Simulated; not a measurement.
Results of a calculation; reference values are marked as such.
The nuclear charge of neutral neptunium is varied continuously with 93 electrons held in [Rn] 5f4 6d1 7s2. Code: a radial shooting solver on a logarithmic mesh with Libxc functionals. Model: scalar-relativistic Kohn-Sham, PBE, spin-polarised, spherical densities, finite nucleus; open shells are filled with parallel spins first (spin-orbit coupling, left out, can overturn this in heavy ions); Fermi nuclear charge, rms radius 5.7436 fm. By the Hellmann-Feynman theorem dE/dZ = E(electron-nucleus)/Z, the electronic potential at the nucleus (averaged over a nucleus of fixed radius). The scalar-relativistic energy here is not variational (the density holds large components alone), so the two differ by a part that grows with Z.

Z,E (hartree),E(electron-nucleus)/Z (hartree),HOMO,e(HOMO) (eV),<r> HOMO (bohr)
92.8,-28589.9269,-780.645,6d,-1.400,3.338
92.9,-28669.0865,-782.074,6d,-2.012,3.233
93,-28748.3937,-783.504,6d,-2.655,3.143
93.1,-28827.8484,-784.934,6d,-3.327,3.064
93.2,-28907.4508,-786.366,6d,-4.026,2.993
93.3,-28987.2011,-787.798,6d,-4.749,2.929
93.4,-29067.0993,-789.232,6d,-5.496,2.870
93.5,-29147.1456,-790.667,6d,-6.266,2.816
93.6,-29227.3401,-792.103,6d,-7.057,2.767
93.7,-29307.6831,-793.541,6d,-7.868,2.720
93.8,-29388.1746,-794.980,6d,-8.700,2.677
93.9,-29468.8148,-796.420,6d,-9.550,2.637
94,-29549.6039,-797.862,7s,-10.382,3.527

The central difference of E at Z = 93 is -793.809 hartree, to compare with the third column; the second derivative is -14.8 hartree.

Time and hardware: 13 timed runs behind this took 0.38 to 0.4 s of wall time each (median 0.38 s), on one thread (processor not recorded).
